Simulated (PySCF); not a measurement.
Several orderings of computed values.

All species are isolated and taken at one optimised geometry, non-relativistic unless stated. Electronic properties by PySCF.

Dipoles, sizes and rotational constants follow the conformer. The torsions of the flexible species, by atom-mapped SMILES:
- `[CH3:1][O:2][C:3]1=[C:4][O:5][C:6](=[O:7])[CH2:8]1`: C1–O2–C3–C4 -146°
- `[CH2:1][CH2:2][C:3]([O:4][CH:5]=[O:6])=[C:7]([Cl:8])[Cl:9]`: C1–C2–C3–O4 -78°, C2–C3–O4–C5 -54°, C3–O4–C5–O6 -1°
- `[OH:1][CH:2][C@H:3]1[CH2:4][O:5]1`: O1–C2–C3–C4 -49°, H–O1–C2–C3 -10°

(1) Rank by smallest rotational constant, highest first (GFN2-xTB).
A. `N[SiH2]` [radical]
B. `O[CH][C@H]1CO1` [radical]
C. `[CH2]CC(OC=O)=C(Cl)Cl` [radical]
D. `COC1=[C]OC(=O)C1` [radical]

(2) Rank by isotropic g value, highest first (unrestricted B3LYP/pcH-1, mean-field spin–orbit at GFN2-xTB geometries).
A. `N[SiH2]` [radical]
B. `COC1=[C]OC(=O)C1` [radical]
C. `O[CH][C@H]1CO1` [radical]
D. `[CH2]CC(OC=O)=C(Cl)Cl` [radical]

Results:

(1) A (12.879 GHz), B (3.743 GHz), D (1.139 GHz), C (0.652 GHz).

(2) C (2.00329), D (2.00313), A (2.00302), B (2.00250).

Timing: 4 timed runs behind this (inputs of 6 to 14 atoms) took 8.5 s to 1.7 min of wall time each, on one thread of Arm Neoverse V1 or Arm Neoverse V2. The hosts were shared with other jobs.
